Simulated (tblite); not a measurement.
A geometry optimisation, step by step.

C₄H₉B₂O (doublet state).
Bonds: B1–B2, B2–O3, O3–C4, C4–C5, C5–C6 (double), C5–C7. Hydrogens: H8 on B1; H9 on B2; H10, H11 on C4; H12, H13 on C6; H14, H15, H16 on C7.
Bond orders are those of one Lewis drawing.

Computed with GFN2-xTB (tblite), gas phase: L-BFGS steps from a force-field or distance-geometry start until the largest atomic force falls under 0.01 eV/Å. 6 of its 195 geometries are shown.

Step 0: E = -531.5205 eV, largest atomic force 3.012 eV/Å
```
atom  x, y, z in Å  |  force x, y, z in eV/Å
B1      3.173    0.420   -1.478    1.125  -0.718   2.700
B2      2.451   -0.277   -0.172   -0.995   0.311  -2.064
O3      1.032   -0.592   -0.237    1.550   0.041   0.876
C4      0.342    0.526    0.217   -1.012  -0.238  -0.616
C5     -1.130    0.189    0.147   -0.798  -0.819  -0.401
C6     -1.544   -1.000   -0.329    0.309   0.895   0.455
C7     -2.132    1.224    0.581   -0.363   0.007   0.704
H8      4.291    0.806   -1.465   -0.527   0.098  -0.901
H9      2.958   -0.359    0.902    0.138   0.096  -0.387
H10     0.617    0.847    1.243    0.037  -0.040  -0.369
H11     0.542    1.331   -0.526   -0.093   0.309   0.546
H12    -0.785   -1.717   -0.635   -0.557   0.134   0.049
H13    -2.611   -1.243   -0.381    0.720   0.020  -0.039
H14    -2.447    1.885   -0.252    0.273  -0.372   0.518
H15    -1.743    1.849    1.426   -0.318  -0.468  -0.801
H16    -3.021    0.654    0.946    0.511   0.742  -0.270
```

Step 39: E = -532.9332 eV, largest atomic force 0.262 eV/Å
```
atom  x, y, z in Å  |  force x, y, z in eV/Å
B1      3.400    0.549   -1.067   -0.028   0.089  -0.030
B2      2.427   -0.245   -0.204    0.119  -0.210   0.037
O3      1.181   -0.384    0.332    0.056   0.097   0.018
C4      0.254    0.669    0.299    0.047  -0.002  -0.004
C5     -1.179    0.208    0.180   -0.012  -0.129   0.031
C6     -1.489   -0.992   -0.280    0.039  -0.108   0.131
C7     -2.243    1.196    0.561    0.062   0.012   0.061
H8      4.369    0.808   -1.637    0.003   0.063  -0.023
H9      3.201   -1.146    0.058   -0.255  -0.052   0.028
H10     0.382    1.255    1.225   -0.108   0.007  -0.069
H11     0.473    1.329   -0.551    0.011   0.183  -0.028
H12    -0.732   -1.702   -0.549    0.155  -0.055  -0.062
H13    -2.504   -1.337   -0.358   -0.079   0.063  -0.026
H14    -2.407    1.912   -0.247   -0.056  -0.089   0.030
H15    -1.979    1.763    1.449    0.152   0.026   0.064
H16    -3.162    0.659    0.777   -0.107   0.104  -0.157
```

Step 78: E = -533.0326 eV, largest atomic force 0.049 eV/Å
```
atom  x, y, z in Å  |  force x, y, z in eV/Å
B1      3.192    0.626   -1.078    0.029  -0.008  -0.020
B2      2.434   -0.393   -0.181   -0.006  -0.007  -0.011
O3      1.206   -0.431    0.416   -0.005  -0.003  -0.005
C4      0.304    0.633    0.341   -0.008  -0.004   0.007
C5     -1.128    0.174    0.191   -0.008   0.000  -0.009
C6     -1.441   -1.058   -0.173    0.011   0.004  -0.010
C7     -2.147    1.239    0.463   -0.010   0.016  -0.015
H8      3.916    1.233   -1.743   -0.005  -0.004   0.008
H9      3.055   -1.386    0.046   -0.003   0.007  -0.009
H10     0.392    1.232    1.262   -0.020  -0.007   0.008
H11     0.554    1.300   -0.503    0.002   0.010   0.015
H12    -0.680   -1.794   -0.362    0.014   0.000   0.019
H13    -2.464   -1.375   -0.289    0.007   0.013   0.017
H14    -2.003    2.082   -0.215   -0.015  -0.030   0.030
H15    -2.042    1.611    1.482   -0.025  -0.010  -0.026
H16    -3.155    0.851    0.332    0.043   0.024   0.001
```

Step 116: E = -533.0422 eV, largest atomic force 0.028 eV/Å
```
atom  x, y, z in Å  |  force x, y, z in eV/Å
B1      3.152    0.633   -1.157    0.001   0.010  -0.008
B2      2.397   -0.378   -0.255    0.008  -0.005  -0.011
O3      1.220   -0.423    0.432   -0.004   0.007   0.010
C4      0.307    0.633    0.452    0.013   0.015   0.002
C5     -1.114    0.175    0.220    0.013   0.011  -0.009
C6     -1.408   -1.075   -0.093    0.001   0.014  -0.003
C7     -2.143    1.254    0.377    0.000   0.005   0.007
H8      3.897    1.212   -1.823   -0.002   0.001  -0.007
H9      3.016   -1.391   -0.122    0.003  -0.007   0.011
H10     0.364    1.126    1.437   -0.022  -0.017  -0.003
H11     0.563    1.393   -0.307    0.015  -0.007   0.012
H12    -0.636   -1.819   -0.184   -0.010  -0.007   0.002
H13    -2.422   -1.395   -0.259   -0.008  -0.011  -0.006
H14    -1.870    2.134   -0.205   -0.003  -0.015  -0.006
H15    -2.211    1.556    1.421   -0.006   0.012   0.009
H16    -3.120    0.906    0.053    0.001  -0.007   0.003
```

Step 155: E = -533.0581 eV, largest atomic force 0.017 eV/Å
```
atom  x, y, z in Å  |  force x, y, z in eV/Å
B1      2.619    0.616   -1.372   -0.003  -0.012   0.007
B2      2.258   -0.383   -0.238    0.001  -0.009   0.009
O3      1.326   -0.430    0.763   -0.002  -0.001   0.001
C4      0.340    0.549    0.906    0.005   0.008   0.000
C5     -0.978    0.177    0.263   -0.002  -0.003   0.002
C6     -1.239   -1.052   -0.148    0.003   0.000   0.002
C7     -1.948    1.313    0.138    0.002   0.002   0.004
H8      3.049    1.218   -2.259    0.001  -0.001  -0.011
H9      2.976   -1.336   -0.202   -0.001   0.014  -0.003
H10     0.172    0.693    1.984   -0.008  -0.003   0.001
H11     0.678    1.511    0.486    0.007   0.003  -0.010
H12    -0.513   -1.840   -0.050    0.000   0.010   0.006
H13    -2.184   -1.314   -0.594    0.002   0.005  -0.014
H14    -1.581    2.039   -0.588   -0.002   0.002  -0.003
H15    -2.062    1.827    1.091   -0.004  -0.013   0.011
H16    -2.920    0.956   -0.189    0.000   0.000   0.000
```

Step 194: E = -533.0679 eV, largest atomic force 0.009 eV/Å
```
atom  x, y, z in Å  |  force x, y, z in eV/Å
B1      2.455    0.336   -1.484    0.003   0.001  -0.001
B2      2.230   -0.403   -0.138   -0.001   0.002   0.003
O3      1.371   -0.283    0.923   -0.002   0.001   0.002
C4      0.349    0.667    0.946    0.003  -0.002  -0.001
C5     -0.917    0.241    0.234    0.000  -0.001  -0.001
C6     -1.051   -0.942   -0.339   -0.004   0.001   0.003
C7     -2.000    1.278    0.242   -0.001  -0.001   0.003
H8      2.788    0.727   -2.519   -0.001   0.000  -0.002
H9      3.004   -1.295    0.038    0.001  -0.003  -0.001
H10     0.107    0.857    2.002   -0.001   0.000   0.002
H11     0.689    1.617    0.501    0.003   0.003   0.000
H12    -0.259   -1.669   -0.323    0.003  -0.002   0.000
H13    -1.961   -1.228   -0.839   -0.002  -0.002  -0.004
H14    -1.657    2.189   -0.247    0.003   0.005  -0.007
H15    -2.273    1.534    1.265   -0.001  -0.001   0.006
H16    -2.884    0.915   -0.275   -0.004  -0.002  -0.002
```

**Question.** Summarise the path.

**Answer.** The energy falls by 149.30 kJ/mol from step 0 to step 194; nine tenths of that is first reached at step 38. It never rises by more than 0.2 meV. The largest force goes from 3.012 to 0.009 eV/Å. Among the bonds B1–B2 changes most, from 1.647 to 1.552 Å; the atoms move by 0.928 Å rms after alignment.

What follows is the cost of the whole relaxation. Time: 1.1 s. Hardware: one thread of an Arm Neoverse V1, no GPU, shared host with 64 logical CPUs at a one-minute load of 25.
